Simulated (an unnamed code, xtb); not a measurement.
Ranking isomers of C3H9FSn

9 gas-phase structures of C3H9FSn, found in a search over its isomers (lower ones may exist). Each was relaxed with GFN2-xTB; where two conformers were screened, the lower at r2SCAN-D4/def2-SVP is listed:

A. `CC[CH2][SnH2][F]`, a singlet
B. `C[CH2][Sn@H]([CH3])[F]`, a singlet
C. `CC[C@H](F)[SnH3]`, a singlet
D. `C[C@H](F)[CH2][SnH3]`, a singlet
E. `C[CH](C)[SnH2][F]`, a singlet
F. `C[C](C)(F)[SnH3]`, a singlet
G. `FCC[CH2][SnH3]`, a singlet
H. `[CH3][Sn]([CH3])([CH3])[F]`, a singlet
I. `C[C@H]([SnH3])CF`, a singlet

Task: Which do you expect lowest at r2SCAN-D4/def2-SVP, and how would the others follow?

Result: Calculated order at r2SCAN-D4/def2-SVP: H (0.0), B (7.9), A (12.7), E (13.8), D (37.1), F (40.2), G (41.3), I (42.3), C (44.4) kcal/mol.

Energies above the lowest of each column, in kcal/mol; the last columns are at PBE0-D3(BJ)/def2-SVP geometries and were run for some of them only (a dash: not run or not comparable):

| structure | GFN2-xTB | HF/STO-3G | r2SCAN-D4/def2-SVP | PBE0-D3(BJ)/def2-SVP | CCSD(T)/def2-SVP + ΔMP2/def2-TZVPP |
| --- | --- | --- | --- | --- | --- |
| H | 14.5 | 0.0 | 0.0 | 0.0 | 0.0 |
| B | 8.1 | 12.3 | 7.9 | 7.8 | 11.1 |
| A | 0.2 | 18.9 | 12.7 | 12.8 | – |
| E | 0.0 | 24.2 | 13.8 | 13.8 | – |
| D | 16.6 | 17.0 | 37.1 | – | – |
| F | 18.4 | 23.4 | 40.2 | – | – |
| G | 18.9 | 19.3 | 41.3 | – | – |
| I | 19.5 | 22.0 | 42.3 | – | – |
| C | 21.0 | 23.1 | 44.4 | – | – |

CCSD(T)/def2-SVP + ΔMP2/def2-TZVPP puts H lowest of those it was run on; GFN2-xTB picks E. Flexible structures stand in one conformer each, not always the lowest. Frequencies (PBE0-D3(BJ)/def2-SVP) were run for B, H alone. The ΔMP2 step shifts differences by up to 3.7 kcal/mol, which makes them less sure. Atoms past krypton carry core potentials in the def2 sets, without spin–orbit terms. ΔMP2 is the change of the MP2 energy from the smaller to the larger basis.

Over these structures GFN2-xTB departs from r2SCAN-D4/def2-SVP by 9.6 kcal/mol on average once a common shift is removed. The r2SCAN-D4/def2-SVP energy: about 4.8 s on a shared host. (unnamed code, xtb 6.7.1.)

Hardware used for the timed runs behind this: 2 threads of Intel Xeon at 2.5 GHz (Skylake/Cascade Lake). The machines were shared with other jobs. The unnamed code was a development build.
